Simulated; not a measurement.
`C[SiH2][BH][ZnH]` + `CB(C)N` → `C[SiH2]BN` + `C[B](C)[ZnH]`  (redistribution)

Isolated molecules relaxed with PBE0-D4/def2-TZVP; ΔE leaves out vibrations. CCSD(T)/CBS adds triple-zeta CCSD(T) − MP2 to the extrapolated MP2 energy (def2 sets, frozen cores). Functionals use def2-TZVPP. B3LYP here is the variant with VWN-RPA as its local correlation; programs differ in this. Scalar relativity is left out up to krypton. One conformer a species, not always the lowest.

```json
{"level": "PBE-D4", "ΔE (kcal/mol)": "-0.5", "difference from CCSD(T)/CBS": "-2.0"}
{"level": "r2SCAN-D4", "ΔE (kcal/mol)": "0.8", "difference from CCSD(T)/CBS": "-0.7"}
{"level": "PBE0-D4", "ΔE (kcal/mol)": "0.7", "difference from CCSD(T)/CBS": "-0.8"}
{"level": "B3LYP-D4", "ΔE (kcal/mol)": "0.5", "difference from CCSD(T)/CBS": "-1.0"}
{"level": "ωB97X-V", "ΔE (kcal/mol)": "1.2", "difference from CCSD(T)/CBS": "-0.3"}
{"level": "ωB97M-V", "ΔE (kcal/mol)": "0.9", "difference from CCSD(T)/CBS": "-0.6"}
{"level": "B2PLYP", "ΔE (kcal/mol)": "0.6", "difference from CCSD(T)/CBS": "-0.9"}
{"level": "PBE", "ΔE (kcal/mol)": "-0.7", "difference from CCSD(T)/CBS": "-2.2"}
{"level": "r2SCAN", "ΔE (kcal/mol)": "0.8", "difference from CCSD(T)/CBS": "-0.7"}
{"level": "PBE0", "ΔE (kcal/mol)": "0.5", "difference from CCSD(T)/CBS": "-1.0"}
{"level": "B3LYP", "ΔE (kcal/mol)": "0.2", "difference from CCSD(T)/CBS": "-1.3"}
{"level": "HF/def2-TZVPP", "ΔE (kcal/mol)": "3.6", "difference from CCSD(T)/CBS": "2.1"}
{"level": "MP2/def2-TZVPP", "ΔE (kcal/mol)": "1.1", "difference from CCSD(T)/CBS": "-0.4"}
{"level": "SCS-MP2/def2-TZVPP", "ΔE (kcal/mol)": "1.3", "difference from CCSD(T)/CBS": "-0.2"}
{"level": "CCSD/def2-TZVPP", "ΔE (kcal/mol)": "2.1", "difference from CCSD(T)/CBS": "0.6"}
{"level": "CCSD(T)/def2-TZVPP", "ΔE (kcal/mol)": "1.6", "difference from CCSD(T)/CBS": "0.1"}
{"level": "HF/def2-QZVPP", "ΔE (kcal/mol)": "3.7", "difference from CCSD(T)/CBS": "2.2"}
{"level": "MP2/def2-QZVPP", "ΔE (kcal/mol)": "1.0", "difference from CCSD(T)/CBS": "-0.5"}
{"level": "SCS-MP2/def2-QZVPP", "ΔE (kcal/mol)": "1.2", "difference from CCSD(T)/CBS": "-0.3"}
{"level": "HF/CBS(def2)", "ΔE (kcal/mol)": "3.7", "difference from CCSD(T)/CBS": "2.2"}
{"level": "MP2/CBS(def2)", "ΔE (kcal/mol)": "1.0", "difference from CCSD(T)/CBS": "-0.5"}
{"level": "CCSD/CBS(def2)", "ΔE (kcal/mol)": "2.0", "difference from CCSD(T)/CBS": "0.5"}
{"level": "CCSD(T)/CBS", "ΔE (kcal/mol)": "1.5", "difference from CCSD(T)/CBS": "0"}
```

Largest T1 diagnostic among the species: 0.014.

In def2-TZVPP, CCSD(T) changes the Hartree–Fock value by −2.0 kcal/mol (the triples alone add −0.5 kcal/mol) and MP2 by −2.6 kcal/mol. From PBE to PBE0 (25 % exact exchange), in def2-TZVPP and without D4, ΔE moves by +1.2 kcal/mol.

Wall-clock times of runs on species here (11 to 12 atoms): PBE-D4/def2-TZVPP single point (4 runs), 2.5 to 4 s each on 2 to 4 threads; r2SCAN-D4/def2-TZVPP single point (4 runs), 4.5 to 7.5 s each on 2 to 4 threads; B97M-V/def2-TZVPP single point (3 runs), 5.5 to 15 s each on 2 to 4 threads; wB97M-V/def2-TZVPP single point (4 runs), 11 to 17 s each on 2 to 4 threads; PBE0-D4/def2-TZVP relaxation (4 runs), 18 to 51 s each on 2 to 4 threads; CCSD(T)/def2-TZVPP single point (2 runs), 93 s to 10 min each on 2 threads. They ran on Arm Neoverse V1 or Arm Neoverse V2 (where recorded). Some hosts were shared with other jobs. The program was a development build.
